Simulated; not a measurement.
Question: The radon ion Rn8+, [Xe] 4f14 5d10. Method: non-relativistic Kohn-Sham, r2SCAN, spin-polarised, spherical densities, point nucleus; meta-GGA in the generalised Kohn-Sham scheme; computed with a radial shooting solver on a logarithmic mesh with Libxc functionals. Every spin shell is full or empty, so the densities are truly spherical. Functionals are evaluated on that one density, not self-consistently. Rank these orbital-free kinetic functionals by their error against the exact value of the orbitals, and give that value: Thomas-Fermi, TF + vW, TF + vW/9, TF + vW/5, LC94, APBEK, Perdew 92, Pearson, LKT, PG1, DePristo-Kress.

Answer: Exact: 21852.6 hartree. From best to worst, with 100 (|E| - |E exact|)/|E exact| (equal figures are ties): LC94 +0.05, APBEK +0.07, DePristo-Kress -0.18, Perdew 92 -0.64, TF + vW/9 -0.65, Pearson -0.80, TF + vW/5 +2.43, Thomas-Fermi -4.49, PG1 +12.11, LKT +15.54, TF + vW +30.10.

Cost: the calculation behind this took 0.23 s (wall time) on one thread (processor not recorded).
